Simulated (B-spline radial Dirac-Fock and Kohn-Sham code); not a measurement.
Elastic and transport cross sections of nobelium for electrons

The computed values come from a radial atomic solver: relativistic (Dirac) partial waves in the static field of the Dirac-Fock atom with Furness-McCarthy exchange, without polarisation or absorption potentials. σ_tr1 and σ_tr2 weight the cross section with 1 − P₁ and 1 − P₂ of cos θ; "backward" is the share scattered beyond 90°.

```
energy (eV)  σ (a₀²)  σ_tr1 (a₀²)  σ_tr2 (a₀²)  σ/σ_tr1  backward (%)
        405     14.0         3.87         5.40     3.61           9.6
        500     13.9         3.69         5.07     3.78            11
        508     13.9         3.67         5.04     3.79            11
        532     13.8         3.63         4.93     3.81            11
        720     12.9         3.30         4.02     3.91            12
        723     12.9         3.29         4.01     3.91            12
        918     11.8         2.92         3.24     4.05            12
       1000     11.4         2.77         2.98     4.13            11
       1020     11.3         2.73         2.92     4.15            11
       1150     10.8         2.51         2.60     4.28            10
       1320     10.1         2.26         2.27     4.47           9.5
       1380        ?            ?            ?        ?             ?
       1500     9.54         2.03         2.00     4.70           8.9
       1540     9.43         1.98         1.95     4.75           8.7
       1650     9.14         1.86         1.82     4.90           8.5
```

Q: Fill in the row for 1.38 keV.

A: σ = 9.91 a₀², σ_tr1 = 2.18 a₀², σ_tr2 = 2.17 a₀², σ/σ_tr1 = 4.55, backward 9.2 %. The ratio σ/σ_tr1 is roughly the number of elastic collisions that randomise the direction.
